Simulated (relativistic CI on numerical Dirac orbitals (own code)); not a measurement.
## Line list: Electric-dipole lines, Fm⁶³⁺

Method of calculation: Dirac-Coulomb-Breit CI, orbitals from a KLI potential per configuration, a model potential for QED, unscaled Slater integrals (own radial code, finite nucleus).

Configurations in the expansion (outside the closed core [Ar] 3d10): 4s2 4p6 4d, 4s2 4p6 4f, 4s2 4p5 4d2, 4s2 4p5 4d 4f, 4s 4p6 4d2, 4s 4p6 4d 4f, 4s2 4p6 5s, 4s2 4p6 5p, 4s2 4p6 5d, 4s2 4p5 4d 5s, 4p6 4d2 4f, 4s2 4p6 5f, 4s 4p6 4f 5s, 4s2 4p5 4d 5p, 4s2 4p6 5g, 4s2 4p5 4d 5d, 4s 4p6 4d 5s, 4p6 4d3, 4p5 4d4, 4p5 4d3 4f, 4p6 4d 4f2, 4p6 4f3, 4p5 4d2 4f2, 4p5 4d 4f3, 4p6 4f2 5s, 4s 4p6 4f2, 4s 4p5 4f3, 4s 4p6 4f 5p, 4s 4p5 4f2 5p, 4p6 4f2 5p. Double excitations out of closed p, d and f shells are left out; levels of such configurations are missing from the list, as are those of other unlisted configurations, and high levels can miss mixing partners. These lack a partner that the ground configuration has and come out too high: 4s2 4p5 4d 5s, 4s2 4p5 4d 5p, 4s2 4p5 4d 5d, 4s2 4p6 5d, 4s2 4p6 5f.

| λ vac (Å) | Lower | Upper | A (s⁻¹) | E lower (eV) | E upper (eV) |
| --- | --- | --- | --- | --- | --- |
| 6.2904 | 4s2 4p6 4d 2D_5/2 [2] | 4s2 4p5 4d 5d 2F°_7/2 [372] | 4.59e+13 | 92.96 | 2063.96 |
| 6.2926 | 4s2 4p6 4d 2D_5/2 [2] | 4s2 4p5 4d 5d 2P°_3/2 [370] | 5.71e+13 | 92.96 | 2063.29 |
| 6.2956 | 4s2 4p6 4d 2D_3/2 [1] | 4s2 4p5 4d 5d 2F°_5/2 [326] | 4.80e+13 | 0.00 | 1969.38 |
| 6.3063 | 4s2 4p6 4d 2D_5/2 [2] | 4s2 4p5 4d 5d 2D°_5/2 [365] | 3.32e+13 | 92.96 | 2058.99 |
| 6.7071 | 4s2 4p6 4d 2D_3/2 [1] | 4s2 4p6 5f 2F°_5/2 [289] | 5.03e+13 | 0.00 | 1848.55 |
| 7.0061 | 4s2 4p6 4d 2D_5/2 [2] | 4s2 4p6 5f 2F°_7/2 [290] | 5.75e+13 | 92.96 | 1862.63 |
| 7.9971 | 4s2 4p6 4f 2F°_7/2 [24] | 4s2 4p6 5g 2G_9/2 [331] | 8.17e+13 | 421.10 | 1971.47 |
| 8.0179 | 4s2 4p6 4f 2F°_5/2 [23] | 4s2 4p6 5g 2G_7/2 [321] | 6.19e+13 | 419.46 | 1965.81 |
| 8.2390 | 4s2 4p6 4d 2D_5/2 [2] | 4s2 4p5 4d 5s 2D°_5/2 [240] | 1.98e+13 | 92.96 | 1597.80 |
| 8.2668 | 4s2 4p6 4d 2D_3/2 [1] | 4s2 4p5 4d 5s 2D°_3/2 [226] | 2.38e+13 | 0.00 | 1499.79 |
| 8.2707 | 4s2 4p6 4d 2D_3/2 [1] | 4s2 4p5 4d 5s 2F°_5/2 [225] | 1.92e+13 | 0.00 | 1499.09 |
| 8.3026 | 4s2 4p6 4d 2D_5/2 [2] | 4s2 4p5 4d 5s 2F°_7/2 [234] | 1.95e+13 | 92.96 | 1586.27 |
| 16.093 | 4s2 4p6 4d 2D_3/2 [1] | 4s2 4p5 4d2 2D°_3/2 [87] | 2.55e+13 | 0.00 | 770.41 |
| 16.192 | 4s2 4p6 4d 2D_5/2 [2] | 4s2 4p5 4d2 2P°_3/2 [118] | 1.63e+13 | 92.96 | 858.65 |
| 16.207 | 4s2 4p6 4f 2F°_7/2 [24] | 4s2 4p5 4d 4f 2G_9/2 [154] | 1.08e+13 | 421.10 | 1186.10 |
| 16.233 | 4s2 4p6 4f 2F°_7/2 [24] | 4s2 4p5 4d 4f 2F_7/2 [153] | 1.26e+13 | 421.10 | 1184.86 |
| 16.247 | 4s2 4p6 4d 2D_5/2 [2] | 4s2 4p5 4d2 2F°_7/2 [117] | 1.62e+13 | 92.96 | 856.07 |
| 16.250 | 4s2 4p6 4d 2D_3/2 [1] | 4s2 4p5 4d2 2P°_1/2 [83] | 1.22e+13 | 0.00 | 762.96 |
| 16.307 | 4s2 4p6 4d 2D_5/2 [2] | 4s2 4p5 4d2 2D°_5/2 [116] | 1.70e+13 | 92.96 | 853.29 |
| 16.888 | 4s2 4p6 4d 2D_3/2 [1] | 4s2 4p5 4d2 4G°_5/2 [65] | 4.35e+12 | 0.00 | 734.17 |
| 18.165 | 4s2 4p5 4d2 4F°_5/2 [5] | 4s 4p6 4d2 4F_5/2 [125] | 4.61e+12 | 257.49 | 940.04 |
| 18.190 | 4s2 4p5 4d2 4D°_3/2 [3] | 4s 4p6 4d2 4F_3/2 [123] | 6.56e+12 | 251.57 | 933.18 |
| 18.193 | 4s2 4p5 4d2 2H°_11/2 [13] | 4s 4p6 4d2 2G_9/2 [130] | 8.73e+12 | 351.29 | 1032.77 |
| 18.205 | 4s2 4p5 4d2 2G°_7/2 [6] | 4s 4p6 4d2 4F_5/2 [125] | 1.00e+13 | 258.99 | 940.04 |
| 18.208 | 4s2 4p5 4d 4f 2I_11/2 [35] | 4s 4p6 4d 4f 4H°_9/2 [181] | 9.04e+12 | 644.38 | 1325.30 |
| 18.269 | 4s2 4p5 4d2 4F°_7/2 [10] | 4s 4p6 4d2 4F_5/2 [128] | 6.81e+12 | 345.86 | 1024.51 |
| 18.281 | 4s2 4p5 4d2 2P°_3/2 [7] | 4s 4p6 4d2 4P_1/2 [126] | 1.49e+13 | 272.87 | 951.08 |
| 18.292 | 4s2 4p5 4d2 4G°_9/2 [9] | 4s 4p6 4d2 4F_7/2 [127] | 8.77e+12 | 344.22 | 1022.03 |
| 18.309 | 4s2 4p5 4d2 4G°_11/2 [25] | 4s 4p6 4d2 4F_9/2 [135] | 8.32e+12 | 436.58 | 1113.75 |
| 29.558 | 4s2 4p6 4d 2D_3/2 [1] | 4s2 4p6 4f 2F°_5/2 [23] | 5.03e+12 | 0.00 | 419.46 |
| 30.359 | 4s2 4p5 4d2 4F°_5/2 [5] | 4s2 4p5 4d 4f 4G_7/2 [45] | 1.78e+12 | 257.49 | 665.89 |
| 30.445 | 4s2 4p5 4d2 4D°_3/2 [3] | 4s2 4p5 4d 4f 4F_5/2 [43] | 1.49e+12 | 251.57 | 658.81 |
| 30.602 | 4s2 4p5 4d2 2G°_7/2 [6] | 4s2 4p5 4d 4f 2H_9/2 [44] | 2.26e+12 | 258.99 | 664.14 |
| 30.863 | 4s2 4p5 4d2 2G°_9/2 [19] | 4s2 4p5 4d 4f 2H_11/2 [85] | 1.79e+12 | 363.78 | 765.51 |
| 30.981 | 4s2 4p5 4d2 2H°_11/2 [13] | 4s2 4p5 4d 4f 2I_13/2 [74] | 1.95e+12 | 351.29 | 751.47 |
| 31.028 | 4s2 4p5 4d2 4G°_9/2 [9] | 4s2 4p5 4d 4f 4H_11/2 [69] | 1.26e+12 | 344.22 | 743.81 |
| 31.621 | 4s2 4p6 4d 2D_3/2 [1] | 4s2 4p5 4d2 2P°_1/2 [22] | 3.63e+12 | 0.00 | 392.09 |
| 31.669 | 4s2 4p6 4d 2D_5/2 [2] | 4s2 4p5 4d2 2D°_5/2 [33] | 4.22e+12 | 92.96 | 484.45 |
| 31.922 | 4s2 4p6 4d 2D_5/2 [2] | 4s2 4p5 4d2 2P°_3/2 [32] | 3.13e+12 | 92.96 | 481.35 |
| 32.330 | 4s2 4p6 4d 2D_3/2 [1] | 4s2 4p5 4d2 2D°_3/2 [21] | 2.98e+12 | 0.00 | 383.49 |
| 32.852 | 4s2 4p6 4d 2D_5/2 [2] | 4s2 4p5 4d2 2F°_7/2 [31] | 2.29e+12 | 92.96 | 470.36 |
| 33.673 | 4s2 4p6 4f 2F°_5/2 [23] | 4s2 4p5 4d 4f 2G_7/2 [97] | 3.51e+12 | 419.46 | 787.66 |
| 35.614 | 4s2 4p5 4d2 4F°_9/2 [27] | 4s2 4p5 4d 4f 2H_11/2 [102] | 1.63e+12 | 444.20 | 792.33 |
| 35.759 | 4s2 4p5 4d2 4G°_11/2 [25] | 4s2 4p5 4d 4f 4H_13/2 [96] | 1.61e+12 | 436.58 | 783.30 |
| 36.230 | 4s2 4p5 4d2 2F°_7/2 [31] | 4s2 4p5 4d 4f 2G_9/2 [108] | 2.09e+12 | 470.36 | 812.57 |

Terms are leading LS components. Brackets give the number of a level in order of energy, since labels repeat. The list gives strong lines, with weight on those to low levels, without lines whose two gauges differ by over a factor of 2.5, among the lowest 400 of 8280 levels, so that lines to higher ones, which can be the strongest, are missing. Levels whose partners in the same complex of configurations lie outside the list can be far off, and so can their lines. Rates are taken at the computed energies, electric ones in the length gauge.

At this charge energies of transitions that change n are usually good to better than 1 %, and those within a shell (Δn = 0) to a few per cent.

LS names give the leading component of a level, which can be under half, so a name can repeat, a term be missing and a line seem to break the LS rules.

The run behind this needed 9.6 s of wall time on one thread of Intel Xeon 6975P-C (Granite Rapids). The host was shared with other jobs.
